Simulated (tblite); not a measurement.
Parent: `[OH:1][Si@H:2]([SiH3:3])[S:4][SiH3:5]` with H–O1–Si2–Si3 154°, O1–Si2–S4–Si5 -176°, H8OSSi3.

The geometries are computed with GFN2-xTB (gas phase). One conformer each, not checked by frequencies here.

| coordinate of the parent | value |
| --- | --- |
| O1–Si2 | 1.621 Å |
| Si2–Si3 | 2.303 Å |
| Si2–S4 | 2.182 Å |
| S4–Si5 | 2.128 Å |
| O1–Si2–Si3 | 104.9° |
| O1–Si2–S4 | 105.4° |
| Si3–Si2–S4 | 114.6° |
| Si2–S4–Si5 | 104.2° |

Task: How does the shared frame change in `[OH:1][Si@H:2]([SiH3:3])[SiH2:4][S:5][SiH3:6]` with H–O1–Si2–Si3 -57°, O1–Si2–Si4–S5 173°, Si2–Si4–S5–Si6 -177°, H10OSSi4? Atoms pair as Si2 = Si4, Si3 = Si2, S4 = S5, Si5 = Si6 (parent first).

Result: 
```csv
parent,relative,value in the relative,change
Si2–Si3,Si4–Si2,2.300 Å,-0.003
Si2–S4,Si4–S5,2.170 Å,-0.012
S4–Si5,S5–Si6,2.131 Å,+0.003
Si3–Si2–S4,Si2–Si4–S5,104.4°,-10.2
Si2–S4–Si5,Si4–S5–Si6,104.1°,-0.1
```

Of the parent's bonds, Si2–S4 changes most (-0.012 Å). Bonds of the relative outside the shared frame: O1–Si2 1.642, Si2–Si3 2.325 Å. Point group C1 → C1.

Task: How does the shared frame change in `[CH3:1][CH2:2][CH2:3][SiH2:4][Si@@H:5]([OH:6])[S:7][SiH3:8]` with C1–C2–C3–Si4 -179°, C2–C3–Si4–Si5 66°, C3–Si4–Si5–O6 -58°, Si4–Si5–O6–H 156°, Si4–Si5–S7–Si8 69°, C3H14OSSi3? Atoms pair as O1 = O6, Si2 = Si5, Si3 = Si4, S4 = S7, Si5 = Si8 (parent first).

Result: 
| parent | relative | value in the relative | change |
| --- | --- | --- | --- |
| O1–Si2 | O6–Si5 | 1.622 Å | +0.001 |
| Si2–Si3 | Si5–Si4 | 2.308 Å | +0.005 |
| Si2–S4 | Si5–S7 | 2.184 Å | +0.002 |
| S4–Si5 | S7–Si8 | 2.128 Å | 0.000 |
| O1–Si2–Si3 | O6–Si5–Si4 | 105.8° | +0.9 |
| O1–Si2–S4 | O6–Si5–S7 | 104.9° | -0.5 |
| Si3–Si2–S4 | Si4–Si5–S7 | 114.5° | -0.1 |
| Si2–S4–Si5 | Si5–S7–Si8 | 103.7° | -0.5 |

Of the parent's bonds, Si2–Si3 changes most (+0.005 Å). Bonds of the relative outside the shared frame: C1–C2 1.525, C2–C3 1.528, C3–Si4 1.907 Å. Point group C1 → C1.

Task: How does the shared frame change in `[CH3:1][Si@H:2]([OH:3])[S:4][SiH3:5]` with C1–Si2–O3–H -146°, C1–Si2–S4–Si5 -57°, CH8OSSi2? Atoms pair as O1 = O3, Si2 = Si2, S4 = S4, Si5 = Si5 (parent first).

Result: 
| parent | relative | value in the relative | change |
| --- | --- | --- | --- |
| O1–Si2 | O3–Si2 | 1.618 Å | -0.003 |
| Si2–S4 | Si2–S4 | 2.167 Å | -0.015 |
| S4–Si5 | S4–Si5 | 2.134 Å | +0.006 |
| O1–Si2–S4 | O3–Si2–S4 | 106.4° | +1.0 |
| Si2–S4–Si5 | Si2–S4–Si5 | 104.1° | -0.1 |

Of the parent's bonds, Si2–S4 changes most (-0.015 Å). Bonds of the relative outside the shared frame: C1–Si2 1.890 Å. Point group C1 → C1.

Task: How does the shared frame change in `[SiH3:1][S:2][Si@@H:3]([SiH3:4])[SH:5]` with Si1–S2–Si3–Si4 70°, S2–Si3–S5–H 10°, H8S2Si3? Atoms pair as Si2 = Si3, Si3 = Si4, S4 = S2, Si5 = Si1 (parent first).

Result: 
| parent | relative | value in the relative | change |
| --- | --- | --- | --- |
| Si2–Si3 | Si3–Si4 | 2.320 Å | +0.017 |
| Si2–S4 | Si3–S2 | 2.175 Å | -0.007 |
| S4–Si5 | S2–Si1 | 2.136 Å | +0.008 |
| Si3–Si2–S4 | Si4–Si3–S2 | 114.1° | -0.5 |
| Si2–S4–Si5 | Si3–S2–Si1 | 104.1° | -0.1 |

Of the parent's bonds, Si2–Si3 changes most (+0.017 Å). Bonds of the relative outside the shared frame: Si3–S5 2.158 Å. Point group C1 → C1.

Run times: 5 timed runs behind this (GFN2-xTB geometry optimisation; inputs of 13 to 22 atoms) took 0.61 to 2.2 s of wall time each (median 1.3 s), on one thread of Arm Neoverse N1. The hosts were shared with other jobs.
